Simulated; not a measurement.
Results of a calculation; reference values are marked as such.
Excited configurations of Es: one electron is placed in a higher orbital outside [Rn] 5f11 7s1. The ground configuration is [Rn] 5f11 7s2. Level of theory: Dirac Kohn-Sham, LDA (Slater exchange, Perdew-Wang correlation), spin-unpolarised, spherical densities, finite nucleus; open shells fill j = l - 1/2 first; Fermi nuclear charge, rms radius 5.85 fm (estimated from 0.836 A^(1/3) + 0.57 fm) (a radial shooting solver on a logarithmic mesh with Libxc functionals). Excitation = E - E(ground); binding = E(ion) - E, where the ion is the core of charge +1; n* = 1/sqrt(2 binding) in atomic units, and the quantum defect is n - n*.

| outer orbital | excitation (eV) | binding (eV) | n* | quantum defect | eigenvalue (eV) |
|---|---|---|---|---|---|
| 6d3/2 | 3.139 | 3.788 | 1.895 | 4.105 | -0.995 |
| 6f5/2 | 6.003 | 0.925 | 3.836 | 2.164 | -0.434 |
| 7p1/2 | 2.885 | 4.042 | 1.835 | 5.165 | -2.022 |
| 7d3/2 | 5.465 | 1.462 | 3.051 | 3.949 | -0.722 |
| 7f5/2 | 6.282 | 0.646 | 4.590 | 2.410 | -0.371 |

The Delta-SCF ionisation energy is 6.928 eV (NIST Atomic Spectra Database: 6.368 eV, measured). Self-interaction in the functional shifts the binding energies and quantum defects, so they are the method's values and not measured ones. Spin polarisation and multiplet splitting are left out, so open shells lie too high by an amount that depends on their filling.

Beside tabulated values, note that spin-unpolarised runs miss the spin-polarisation part of the exchange energy of open shells.

Time and hardware: 7 timed runs behind this took 0.16 to 0.19 s of wall time each (median 0.17 s), on one thread (processor not recorded).
